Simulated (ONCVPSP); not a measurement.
Plane-wave convergence, ONCV potential for gallium

Ga, optimised norm-conserving Vanderbilt (ONCV), made with ONCVPSP 4.0.1 (PBE, scalar-relativistic). Core [Ar] 3d10, reference 4s1 4p2. Waves: 4s: rc 1.70 bohr, ncon 3, nbas 6, qcut 4.1 1/bohr, 1 projector; 4p: rc 2.40 bohr, ncon 4, nbas 7, qcut 3.3 1/bohr, 2 projectors, debl 3.4 Ha. Local part: polynomial inside 1.45 bohr (lpopt 3, dvloc0 1 Ha). Core correction: Teter function, fcfact 4.5, rcfact 1.2.

**Question.** For each optimised wave give the share of its norm inside rc, the residual kinetic energy above qcut (Ha) and the cutoffs (Ha) for errors of 10, 1, 0.1 and 0.01 mHa per electron.

**Answer.**

| wave | norm inside rc | residual KE | 10 mHa | 1 mHa | 0.1 mHa | 0.01 mHa |
| --- | --- | --- | --- | --- | --- | --- |
| 4s | 0.267 | 3.7e-04 | 5.0 | 7.4 | 15.1 | 31.2 |
| 4p | 0.319 | 2.1e-04 | 1.4 | 2.5 | 9.3 | 22.9 |
| p projector 2 | 0.156 | 3.1e-02 | 7.5 | 26.2 | 33.5 | 38.6 |

The occupied waves need 7.4 Ha and 15 Ha for 1 and 0.1 mHa. The cutoffs count occupied waves only; projector 2 of the p channel, the hardest unoccupied one, needs 26 Ha at the loose tolerance.

Time and hardware: the ONCVPSP run behind this needed 3.9 s (wall time) on one thread (processor not recorded).
